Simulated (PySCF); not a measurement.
NMR parameters of ZrF4(bpy)

ZrF4(bpy), C10H8F4N2Zr.

Geometry:
| atom | x (Å) | y (Å) | z (Å) |
| --- | --- | --- | --- |
| Zr1 | -1.813 | -1.859 | -0.007 |
| F2 | -1.495 | -1.544 | 1.893 |
| F3 | -1.511 | -1.547 | -1.910 |
| N4 | 0.531 | -1.360 | -0.014 |
| C5 | 1.410 | -2.360 | -0.019 |
| C6 | 2.784 | -2.137 | -0.013 |
| C7 | 3.236 | -0.822 | -0.001 |
| C8 | 2.311 | 0.216 | 0.004 |
| C9 | 0.948 | -0.086 | -0.002 |
| C10 | -0.114 | 0.949 | 0.002 |
| C11 | 0.155 | 2.319 | 0.015 |
| C12 | -0.908 | 3.218 | 0.017 |
| C13 | -2.211 | 2.732 | 0.007 |
| C14 | -2.399 | 1.353 | -0.004 |
| N15 | -1.378 | 0.499 | -0.007 |
| H16 | 0.983 | -3.368 | -0.028 |
| H17 | 3.475 | -2.981 | -0.017 |
| H18 | 4.306 | -0.602 | 0.004 |
| H19 | 2.653 | 1.251 | 0.013 |
| H20 | 1.180 | 2.687 | 0.023 |
| H21 | -0.714 | 4.293 | 0.028 |
| H22 | -3.072 | 3.402 | 0.008 |
| H23 | -3.396 | 0.901 | -0.011 |
| F24 | -3.705 | -1.447 | -0.002 |
| F25 | -1.364 | -3.742 | -0.009 |

GIAO calculations in PySCF on the PBE0-D3(BJ)/def2-SVP structure: isolated species, scalar relativity only through the core potential, equivalent atoms averaged; basis pcSseg-1 (def2-TZVP on Zr).

(1) Give the isotropic shieldings (ppm) with KT2, PBE0.

(2) And the chemical shifts, against references computed in the same way?

(3) Which part of the shielding of F24/F25 depends on the functional?

Results:

(1) 
```tsv
atoms	environment	KT2	PBE0
F24/F25	fluorine bonded to Zr	17.5	57.8
F2/F3	fluorine bonded to Zr	43.1	84.4
N4/N15	nitrogen bonded to 2 C, Zr	-29.5	-47.6
C5/C14	carbon bonded to C, N, H	37.2	26.8
C9/C10	carbon bonded to 2 C, N	37.8	28.0
C7/C12	carbon bonded to 2 C, H	50.5	39.2
C6/C13	carbon bonded to 2 C, H	62.0	53.0
C8/C11	carbon bonded to 2 C, H	68.1	59.2
H16/H23	hydrogen on a carbon bonded to C, N	22.08	21.81
H19/H20	hydrogen on a carbon bonded to 2 C	23.38	23.08
H18/H21	hydrogen on a carbon bonded to 2 C	23.48	23.15
H17/H22	hydrogen on a carbon bonded to 2 C	23.97	23.66
HOMO–LUMO gap (eV)	–	3.56	5.24
```

(2) 
```json
{"atoms": "F24/F25", "nucleus, reference": "$^{19}$F, CFCl3", "KT2": "121.1", "PBE0": "119.5"}
{"atoms": "F2/F3", "nucleus, reference": "$^{19}$F, CFCl3", "KT2": "95.5", "PBE0": "92.8"}
{"atoms": "N4/N15", "nucleus, reference": "$^{15}$N, NH3", "KT2": "293.8", "PBE0": "313.3"}
{"atoms": "C5/C14", "nucleus, reference": "$^{13}$C, TMS", "KT2": "146.0", "PBE0": "157.6"}
{"atoms": "C9/C10", "nucleus, reference": "$^{13}$C, TMS", "KT2": "145.4", "PBE0": "156.4"}
{"atoms": "C7/C12", "nucleus, reference": "$^{13}$C, TMS", "KT2": "132.7", "PBE0": "145.3"}
{"atoms": "C6/C13", "nucleus, reference": "$^{13}$C, TMS", "KT2": "121.3", "PBE0": "131.4"}
{"atoms": "C8/C11", "nucleus, reference": "$^{13}$C, TMS", "KT2": "115.1", "PBE0": "125.2"}
{"atoms": "H16/H23", "nucleus, reference": "$^{1}$H, TMS", "KT2": "9.10", "PBE0": "9.45"}
{"atoms": "H19/H20", "nucleus, reference": "$^{1}$H, TMS", "KT2": "7.80", "PBE0": "8.19"}
{"atoms": "H18/H21", "nucleus, reference": "$^{1}$H, TMS", "KT2": "7.70", "PBE0": "8.12"}
{"atoms": "H17/H22", "nucleus, reference": "$^{1}$H, TMS", "KT2": "7.21", "PBE0": "7.61"}
```

(3) Diamagnetic: KT2 477, PBE0 476 ppm; paramagnetic: KT2 -459, PBE0 -418 ppm. The diamagnetic part, set mainly by inner electrons, hardly moves; the paramagnetic part goes with low-lying magnetically allowed excitations and carries the spread.

Zr is described by an effective core potential, so it has no shielding of its own here; spin–orbit effects on the atoms bonded to it, which can be large, are absent, and the values of these neighbours are rough. Unscaled 19F shifts against computed CFCl3 carry errors that often reach 10 to 50 ppm. Experimental scales use liquid or dissolved standards, which lie at an offset from isolated NH3 (liquid NH3: subtract about 20 ppm). Unscaled 15N shifts of sp2 nitrogen come out 20 to 40 ppm too high even then.

Wall times with 25 atoms in the input: KT2/pcSseg-1 Zr:def2-TZVP NMR shielding, 2.1 min; PBE0/pcSseg-1 Zr:def2-TZVP NMR shielding, 2.4 min. They ran on 2 threads of Intel Xeon 6975P-C. Each time covers all that its run computed. The hosts were shared with other jobs, which can slow a run.
